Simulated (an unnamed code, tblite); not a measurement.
Removing and adding an electron: cis-NiCl2(SeMe2)2 (C4H12Cl2NiSe2). The state is a singlet with charge 0. Geometry: PBE-D4/def2-SVP. The unnamed code, gas phase; energy differences of separate SCF runs; the oxidised species was run as a doublet alone; the reduced species was run as a doublet alone.

```xyz
21

Ni    0.192   -0.209   -0.772
Cl    2.001   -0.921   -1.781
Cl   -0.896   -0.288   -2.671
Se   -1.695    0.589    0.311
C    -3.119   -0.638   -0.252
C    -2.238    2.101   -0.817
H    -2.992   -0.794   -1.341
H    -4.097   -0.192    0.011
H    -2.967   -1.583    0.301
H    -2.189    1.749   -1.866
H    -3.251    2.427   -0.515
H    -1.505    2.911   -0.642
Se    1.304   -0.161    1.262
C     2.966    0.806    0.872
C     2.101   -1.952    1.365
H     3.349    0.405   -0.087
H     3.668    0.661    1.714
H     2.701    1.874    0.772
H     2.559   -2.153    0.377
H     2.833   -1.971    2.195
H     1.275   -2.660    1.565
```

The xTB rows come from tblite. Single mean-field runs in def2-TZVP are fitted with def2-universal-jkfit. HOMO above LUMO, or a gap near zero within one spin, warns that the state may not be the lowest or that an electron is smeared out. The order of the spin states hangs on the level: the triplet lies 0.82 eV below the singlet at PBE0-D4/def2-TZVP, but 0.37 eV above it at LDA (SPW92)/def2-TZVP.

```csv
level,−HOMO (eV),vertical IE (eV),−LUMO (eV),vertical EA (eV),HOMO–LUMO gap (eV),IE − EA (eV),remarks
GFN1-xTB,10.75,13.37,9.24,6.66,1.52,6.71,–
GFN2-xTB,9.88,12.19,8.50,6.23,1.38,5.97,–
LDA (SPW92)/def2-TZVP,5.09,7.77,3.61,1.29,1.48,6.48,"HOMO above zero (-1 doublet), gap within one spin near zero (+1 doublet), restricted SCF unstable in HF (singlet)"
PBE-D4/def2-TZVP,4.89,7.55,3.35,1.15,1.55,6.41,"HOMO above zero (-1 doublet), restricted SCF unstable in HF (singlet)"
r2SCAN-D4/def2-TZVP,5.17,7.61,3.28,1.27,1.89,6.34,"HOMO above zero (-1 doublet), restricted SCF unstable in HF (singlet)"
PBE0-D4/def2-TZVP,6.64,7.74,2.19,1.45,4.45,6.29,restricted SCF unstable in HF (singlet)
```

Relaxing the oxidised species (PBE-D4/def2-SVP) changes its energy by -0.39 eV at PBE-D4/def2-TZVP, so the adiabatic ionisation energy to this nearest minimum is 7.16 eV. At PBE0-D4/def2-TZVP it is 7.40 eV.  Relaxing the reduced species (PBE-D4/def2-SVP) changes its energy by -0.43 eV at PBE-D4/def2-TZVP, so the adiabatic electron affinity to this nearest minimum is 1.58 eV. At PBE0-D4/def2-TZVP it is 1.98 eV. The highest occupied level of the relaxed charge -1 doublet lies above zero (up to 0.56 eV). It is a level of β spin, whose loss leaves a triplet; that state wasn't run at this geometry and level. The electron is either unbound and held by the finite basis, or the level is raised by self-interaction error.  Run but left out: BHLYP-D4/def2-TZVP, B2PLYP/def2-TZVP (singlet: restricted singlet, unstable in another Hartree–Fock run and untested here).   A HOMO above zero means that the electron is unbound at that level or that self-interaction error raises the level; the energy of removing that electron tells which. Raw xTB energy differences between charge states are shifted by several eV; the methods need an empirical correction for them. Sets without diffuse functions give affinities that are too small.

Time and hardware: 20 timed runs behind this (inputs of 21 atoms), on 1 to 2 threads of AMD EPYC 7R13, plus one NVIDIA H100 GPU for 14 of the runs. For example: r2SCAN-D4/def2-TZVP single point in the unnamed code (3 runs), 3.7 to 7.5 s each on one NVIDIA H100 GPU, with 2 threads; PBE0-D4/def2-TZVP single point in the unnamed code (3 runs), 2.1 to 9 s each on one NVIDIA H100 GPU, with 2 threads; PBE-D4/def2-TZVP single point in the unnamed code (5 runs), 2.7 to 6 s each on one NVIDIA H100 GPU, with 2 threads. The times give a sense of scale, and aren't a controlled comparison. The hosts and some GPUs were shared, so the times are rough. The unnamed code was a development build.
